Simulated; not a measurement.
Coulomb parameter of the 5f shell of neutral nobelium in the model configuration [Rn] 5f13 7s2 7p1, as a second difference U = [E(n + 0.25) + E(n - 0.25) - 2 E(n)] / (0.25)^2 with all orbitals relaxed. "Bare": the charge of the atom changes with n. "Screened": the 7p shell takes up the change at fixed total charge, which measures U(5f,5f) + U(7p,7p) - 2 U(5f,7p). All-electron calculation, scalar-relativistic Kohn-Sham, r2SCAN, spin-unpolarised, spherical densities, finite nucleus; meta-GGA in the generalised Kohn-Sham scheme; Fermi nuclear charge, rms radius 5.9 fm (estimated from 0.836 A^(1/3) + 0.57 fm). Program: a radial shooting solver on a logarithmic mesh with Libxc functionals.

case                      configuration  E - E(n) (eV)
start                 [Rn] 5f13 7s2 7p1          0.000
bare +0.25         [Rn] 5f13.25 7s2 7p1         -3.155
bare -0.25         [Rn] 5f12.75 7s2 7p1          3.956
screened +0.25  [Rn] 5f13.25 7s2 7p0.75         -2.852
screened -0.25  [Rn] 5f12.75 7s2 7p1.25          3.296

U(bare) = 12.812 eV, U(screened by 7p) = 7.106 eV, against the Slater integral F0(5f,5f) = 24.554 eV with frozen orbitals. The step up makes a negative ion, whose loosely bound charge lowers the bare value.

Cost: 5 timed runs behind this needed 0.17 to 0.19 s of wall time each (median 0.18 s), on one thread of AMD EPYC 7R43. The hosts were shared, so the times are rough.
